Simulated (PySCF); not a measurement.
## Substituent chemical shifts

Parent skeleton `[CH:1]#[C:2][CH2:3][CH:4]([CH3:5])[NH:6][SiH3:7]`; one hydrogen on atom 5 is replaced by X. Hydrogens on one atom are averaged.

All values are calculated (PySCF 2.14): GIAO PBE0/pcSseg-1 shieldings, geometry: GFN2-xTB. Single conformer, non-relativistic, averaged over atoms made equivalent by symmetry, fast rotation or ring inversion, in vacuum.

Shifts are taken against calculated references (same method and geometry level): TMS for ¹³C (σ = 186.93 ppm) and ²⁹Si (σ = 349.16 ppm) and ¹H (σ = 31.72 ppm); NH3 for ¹⁵N (σ = 267.73 ppm).

(1) Order these by the shift of C3, most shielded first.
A. X = NH2
B. X = CH3
C. X = NHSiH3
D. X = NHCH3

(2) Order these by the shift of C5, most shielded first.
A. X = NH2
B. X = NHSiH3
C. X = CH3
D. X = CH2CN
E. X = NHCH3
F. X = N=CH2

Answers

(1) A (24.9 ppm), C (27.3 ppm), D (29.0 ppm), B (31.7 ppm).

(2) C (35.0 ppm), D (38.3 ppm), A (51.2 ppm), B (53.8 ppm), E (64.0 ppm), F (72.1 ppm).

Experimental scales use liquid or dissolved standards, which lie at an offset from isolated NH3 (liquid NH3: subtract about 20 ppm).

Cost: 9 timed runs behind this (PBE0/pcSseg-1 NMR shielding; inputs of 20 to 24 atoms) needed 73 s to 3 min of wall time each (median 1.8 min), on one thread of Arm Neoverse N1. The hosts were shared with other jobs.
